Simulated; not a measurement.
Values are calculated unless marked as measured or tabulated.
Q: Numerical settings for the francium ion Fr+, [Rn]. Code: a radial shooting solver on a logarithmic mesh with Libxc functionals. Model: scalar-relativistic Kohn-Sham, LDA (Slater exchange, Perdew-Wang correlation), spin-polarised, spherical densities, point nucleus. The defaults (mesh step 0.008 in ln r, mesh end at 40 bohr or more with all orbitals vanishing there, Anderson mixing 0.5 over 9 steps, residual threshold near 1e-9 with the energy settled to 1e-9 hartree or 1e-11 of itself, here a cap of 71 iterations) give E = -24245.941 hartree and 6p at -17.607 eV in 14 iterations. Run on one thread of a shared host, so times are rough (Arm Neoverse N1): 0.42 s of CPU time, 0.42 s wall, 14 iterations on 2648 mesh points. One setting is changed at a time: mesh step in ln r 0.08; mesh step in ln r 0.005; mesh step in ln r 0.2; mesh end (bohr) 2; mesh end (bohr) 5; residual threshold 1e-13; residual threshold 0.001; mixing 1.5; linear mixing, mixing 1; linear mixing, mixing 0.5; mixing history 3; iteration cap 3. Which runs fail to converge, and which converge to a wrong energy?

A: Not converged within the cap: mesh step in ln r 0.08; mesh step in ln r 0.2; linear mixing, mixing 1; iteration cap 3. Settled on a wrong energy, with an occupied level pushed above zero by the early mesh end: mesh end (bohr) 2 (+21.1 hartree). Apart from these: settings that end as converged yet miss the energy by more than 1 mhartree: mesh end (bohr) 5 (+0.0491 hartree).
